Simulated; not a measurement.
A set of 12 reactions (group exchange), with CCSD(T)/CBS values in kJ/mol:

```
                                                                          reaction      ΔE
           `C[CH2][Ga]([Cl])[Cl]` + `CC(C)I` → `C[CH2][Ga]([CH3])[Cl]` + `CC(Cl)I`   162.6
                       `[AlH2][SiH2]S` + `CB[SiH3]` → `CB[SiH2][SiH2][AlH2]` + H₂S    30.3
                                         `O=C[SeH]` + `NCF` → `NC(F)[SeH]` + `C=O`    57.1
                                 `CN(C)P` + `C[SiH2]C#N` → `N#C[SiH2]P` + `CN(C)C`    28.0
                                 `B[O][AlH][OH]` + CH₃SH → `B[O][AlH][CH2]S` + H₂O   139.3
                         `[NH2][GaH][NH2]` + `O[SiH3]` → `[NH2][GaH][SiH2]O` + NH₃    29.6
   `[CH3][GeH2][AlH][C]#N` + `CC1=CC1` → `[CH3][GeH2][C]1=CC1` + `[CH3][AlH][C]#N`    -9.7
`C[CH]([AlH2])[AlH][SiH3]` + `C#C[SiH3]` → `C#C[SiH2][AlH][SiH3]` + `C[CH2][AlH2]`    -3.7
                     `B[SiH](N)[SiH2]F` + `FC1CO1` → `F[SiH2]C1CO1` + `B[SiH](N)F`  -212.9
                                             `BCC[SiH3]` + `CCl` → `BCCCCl` + SiH₄    17.2
                                       `CSC(C)C` + `CB(O)Br` → `CCB(O)Br` + `CCSC`    23.1
                `[OH][AlH][CH2]S` + `CC1=CC=N1` → `[CH3][AlH][CH2]S` + `OC1=CC=N1`   143.1
```

Computed with an electronic-structure code on PBE0-D4/def2-TZVP structures; ΔE is electronic, products minus reactants. CBS: MP2 limit from def2 TZ/QZ plus the TZ coupled-cluster correction, frozen cores. This one scheme is used for every species. DFT in def2-TZVPP. Elements past krypton have def2 core potentials. For Br, Ga, Ge, I, Se outer-core shells are correlated without core-valence functions, which leaves a few kJ/mol of doubt a bond. Scalar relativity is left out up to krypton. Each species was taken in one conformer, which may not be the lowest. Close contacts that the SMILES don't draw, and that count in the energies: S···Al 2.50 Å in `[CH3][AlH][CH2]S`.

Give the mean, mean absolute and largest difference (level minus CCSD(T)/CBS, kJ/mol) for: PBE-D4, r2SCAN-D4, ωB97X-V, PBE, r2SCAN, PBE0, MP2/def2-TZVPP, SCS-MP2/def2-TZVPP, CCSD/def2-TZVPP, HF/def2-QZVPP, MP2/def2-QZVPP, SCS-MP2/def2-QZVPP, MP2/CBS(def2), CCSD/CBS(def2). (An estimate is asked.)

The calculation gave: 
```
             level  mean  mean absolute  largest
            PBE-D4  -4.4           16.2     39.0
         r2SCAN-D4  -1.3           10.0    -30.1
           ωB97X-V   0.5            4.4     15.7
               PBE  -3.0           15.2     38.0
            r2SCAN  -0.9            9.9    -29.9
              PBE0  -1.6           10.9    -29.3
    MP2/def2-TZVPP   1.3            4.5    -10.4
SCS-MP2/def2-TZVPP   3.4            6.3     11.2
   CCSD/def2-TZVPP   2.0            3.1      7.1
     HF/def2-QZVPP  10.8           14.0     36.7
    MP2/def2-QZVPP   1.2            4.8    -14.5
SCS-MP2/def2-QZVPP   3.4            6.7    -12.7
     MP2/CBS(def2)   1.0            4.7    -15.9
    CCSD/CBS(def2)   1.7            2.8      6.6
```

The largest T1 diagnostic in the set is 0.025, for `OC1=CC=N1` (customary mark 0.02).

CCSD(T)/CBS is a level of theory with its own doubt, and the functionals carry their triple-zeta basis error, so these figures describe this set and don't rank the functionals.

Wall times of runs on species here (3 to 15 atoms): PBE-D4/def2-TZVPP single point (48 runs), 0.2 to 8 s each on 2 to 4 threads, plus one NVIDIA H100 GPU for 2 of the runs; r2SCAN-D4/def2-TZVPP single point (48 runs), 0.45 to 15 s each on 2 to 4 threads, plus one NVIDIA H100 GPU for 2 of the runs; wB97X-V/def2-TZVPP single point (48 runs), 0.45 to 17 s each on 2 to 4 threads, plus one NVIDIA H100 GPU for 2 of the runs; MP2/def2-QZVPP single point (39 runs), 4.3 to 55 s each on 2 to 4 threads, plus one NVIDIA H100 GPU for 2 of the runs; PBE0-D4/def2-TZVP relaxation (48 runs), 0.6 s to 3.1 min each on 2 to 4 threads, plus one NVIDIA H100 GPU for 2 of the runs; PBE0-D4/def2-TZVP vibrational analysis (40 runs), 0.8 s to 5.3 min each on 2 to 4 threads, plus one NVIDIA H100 GPU for one of the runs. They ran on various AMD EPYC, Arm Neoverse and Intel Xeon processors (where recorded). Some hosts and some GPUs were shared with other jobs. The program was a development build.
